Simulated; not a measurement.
Results of a calculation; reference values are marked as such.
Ionisation ladder of lawrencium, from Lr LXXXIX to Lr CIII. Each ion is in the ground configuration listed by NIST, and IE = E(next ion) - E(this ion), with E = 0 for the bare nucleus. Code: a radial shooting solver on a logarithmic mesh with Libxc functionals. Model: scalar-relativistic Kohn-Sham, PBE, spin-polarised, spherical densities, finite nucleus; open shells are filled with parallel spins first (spin-orbit coupling, left out, can overturn this in heavy ions); Fermi nuclear charge, rms radius 5.95 fm (estimated from 0.836 A^(1/3) + 0.57 fm).

Lr LXXXIX: configuration [Ne] 3s2 3p3; E (hartree) -26387.7231; IE, Delta-SCF (eV) 13769.8; -e(HOMO) (eV) 13685.7; HOMO 3p up; <r> HOMO (bohr) 0.121; IE, NIST (eV) 13300; kind theory; error (eV) +469.8
Lr XC: configuration [Ne] 3s2 3p2; E (hartree) -25881.6927; IE, Delta-SCF (eV) 13956.0; -e(HOMO) (eV) 13872.3; HOMO 3p up; <r> HOMO (bohr) 0.121; IE, NIST (eV) 15300; kind theory; error (eV) -1344.0
Lr XCI: configuration [Ne] 3s2 3p1; E (hartree) -25368.8204; IE, Delta-SCF (eV) 14138.8; -e(HOMO) (eV) 14056.5; HOMO 3p up; <r> HOMO (bohr) 0.120; IE, NIST (eV) 15600; kind theory; error (eV) -1461.2
Lr XCII: configuration [Ne] 3s2; E (hartree) -24849.2304; IE, Delta-SCF (eV) 16106.4; -e(HOMO) (eV) 16023.7; HOMO 3s; <r> HOMO (bohr) 0.116; IE, NIST (eV) 16000; kind theory; error (eV) +106.4
Lr XCIII: configuration [Ne] 3s1; E (hartree) -24257.3296; IE, Delta-SCF (eV) 16318.3; -e(HOMO) (eV) 16234.0; HOMO 3s up; <r> HOMO (bohr) 0.116; IE, NIST (eV) 16200; kind theory; error (eV) +118.3
Lr XCIV: configuration [Ne]; E (hartree) -23657.6436; IE, Delta-SCF (eV) 34046; -e(HOMO) (eV) 33819; HOMO 2p; <r> HOMO (bohr) 0.0455; IE, NIST (eV) 32400; kind theory; error (eV) +1646.3
Lr XCV: configuration [He] 2s2 2p5; E (hartree) -22406.4646; IE, Delta-SCF (eV) 34544; -e(HOMO) (eV) 34317; HOMO 2p down; <r> HOMO (bohr) 0.0453; IE, NIST (eV) 32900; kind theory; error (eV) +1643.5
Lr XCVI: configuration [He] 2s2 2p4; E (hartree) -21137.0141; IE, Delta-SCF (eV) 35032; -e(HOMO) (eV) 34810; HOMO 2p down; <r> HOMO (bohr) 0.0451; IE, NIST (eV) 33400; kind theory; error (eV) +1631.5
Lr XCVII: configuration [He] 2s2 2p3; E (hartree) -19849.6288; IE, Delta-SCF (eV) 35686; -e(HOMO) (eV) 35449; HOMO 2p up; <r> HOMO (bohr) 0.0449; IE, NIST (eV) 33900; kind theory; error (eV) +1786.5
Lr XCVIII: configuration [He] 2s2 2p2; E (hartree) -18538.1747; IE, Delta-SCF (eV) 36195; -e(HOMO) (eV) 35959; HOMO 2p up; <r> HOMO (bohr) 0.0447; IE, NIST (eV) 41600; kind theory; error (eV) -5405.1
Lr XCIX: configuration [He] 2s2 2p1; E (hartree) -17208.0367; IE, Delta-SCF (eV) 36694; -e(HOMO) (eV) 36462; HOMO 2p up; <r> HOMO (bohr) 0.0445; IE, NIST (eV) 42300; kind theory; error (eV) -5606.1
Lr C: configuration [He] 2s2; E (hartree) -15859.5617; IE, Delta-SCF (eV) 43327; -e(HOMO) (eV) 43124; HOMO 2s; <r> HOMO (bohr) 0.0465; IE, NIST (eV) 43200; kind theory; error (eV) +126.8
Lr CI: configuration [He] 2s1; E (hartree) -14267.3322; IE, Delta-SCF (eV) 43872; -e(HOMO) (eV) 43662; HOMO 2s up; <r> HOMO (bohr) 0.0463; IE, NIST (eV) 43759; kind theory; error (eV) +113.5
Lr CII: configuration [He]; E (hartree) -12655.0494; IE, Delta-SCF (eV) 171017; -e(HOMO) (eV) 170172; HOMO 1s; <r> HOMO (bohr) 0.0114; IE, NIST (eV) 170116; kind theory; error (eV) +901.4
Lr CIII: configuration 1s1; E (hartree) -6370.2777; IE, Delta-SCF (eV) 173344; -e(HOMO) (eV) 172492; HOMO 1s up; <r> HOMO (bohr) 0.0113; IE, NIST (eV) 172928; kind theory; error (eV) +416.1

Reference values: NIST Atomic Spectra Database (exp. = measured, semi-emp. = semi-empirical, theory = theoretical value adopted there). The ionisation energy per charge of the ion left behind rises most, in proportion, at Lr CII ([He]), from 434.38 to 1676.6 eV. Open shells are spherical and high-spin; term and fine-structure splittings are not resolved. Spin-orbit splitting is averaged out at the scalar-relativistic level.

Time and hardware: 15 timed runs behind this took 0.04 to 0.12 s of wall time each (median 0.09 s), on one thread (processor not recorded).
